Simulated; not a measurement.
Series: full-size tin-oxo football cages [(RSn)12O14(OH)6]2+. Isolated molecules, 0 K electronic values unless said otherwise. Each species was relaxed from one start; no search for lower structures was made at this level. In the def2 sets, heavy atoms carry core potentials.

Calculation: PBE-D3(BJ)/def2-SVP. All candidates: charge +2, multiplicity 1.

```yaml
HOMO: -10.45 eV
LUMO: -7.23 eV
HOMO–LUMO gap: 3.22 eV
```

**Question.** Say which member has these values.
A. [(CH2=CHSn)12O14(OH)6]2+
B. [(C2H5Sn)12O14(OH)6]2+
C. [(CF3CH2Sn)12O14(OH)6]2+
D. [(n-C4H9Sn)12O14(OH)6]2+

**Answer.** B, [(C2H5Sn)12O14(OH)6]2+. The others give [(n-C4H9Sn)12O14(OH)6]2+: -10.13 eV, -6.96 eV, 3.17 eV; [(CF3CH2Sn)12O14(OH)6]2+: -11.69 eV, -8.23 eV, 3.46 eV; [(CH2=CHSn)12O14(OH)6]2+: -10.85 eV, -7.43 eV, 3.42 eV
